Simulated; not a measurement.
CH5Si (SMILES [CH2-][SiH3]), charge -1, singlet, geometry from GFN2-xTB (a gas-phase anion, which may not be bound at this level); SVWN5/6-31G*.

A correct input:

The input:
Input:
```yaml
crystal:
  periodic: [false, false, false]
  atoms:
    - {symbol: C, position_ang: [-0.01988719, -0.09948217, -1.26656962]}
    - {symbol: Si, position_ang: [0.00791311, 0.00755088, 0.53010163]}
    - {symbol: H, position_ang: [-0.91126202, 0.34846772, -1.73680870]}
    - {symbol: H, position_ang: [0.86775006, 0.32705096, -1.76305989]}
    - {symbol: H, position_ang: [0.03655798, 1.22911263, 1.47473221]}
    - {symbol: H, position_ang: [-1.18943448, -0.69231292, 1.11923128]}
    - {symbol: H, position_ang: [1.20492807, -0.72113763, 1.08389994]}
basis:
  gaussian:
    orbitals: 6-31G*
hamiltonian:
  xc: {name: SVWN5}
total_charge: -1
```

It converges to -328.95080 Eh.

Edit:
```diff
   xc: {name: SVWN5}
-total_charge: -1
+total_charge: -1.5
```

What happens when this is run?

The charge isn't a whole number. The program stops before any SCF cycle: `Error: invalid value for 'total_charge': a molecule in open space takes a whole number`.

Edit:
```diff
   xc: {name: SVWN5}
-total_charge: -1
```

What happens when this is run?

The charge was left out, so it defaults to 0 and the neutral doublet radical is computed. The run ends without an error, but with the wrong result: -328.90971 Eh against -328.95080 Eh for the correct input (25.78 kcal/mol). Signs: <S^2> 0.75 in place of 0.00.

Edit:
```diff
 total_charge: -1
+scf:
+  occupations: {method: fixed}
```

Predict the outcome of the edited job.

A plane-wave key was typed in a Gaussian-basis run. The program stops before any SCF cycle: `Error: invalid value for 'basis.gaussian': such a run doesn't read scf.occupations; remove what it names`.

Edit:
```diff
 total_charge: -1
+accuracy: tight
```

What happens when this is run?

accuracy has a value that isn't offered. The program stops before any SCF cycle: `Error: YAML parse error: error: line 17 column 1: unknown variant 'tight', expected one of low, medium, high`.
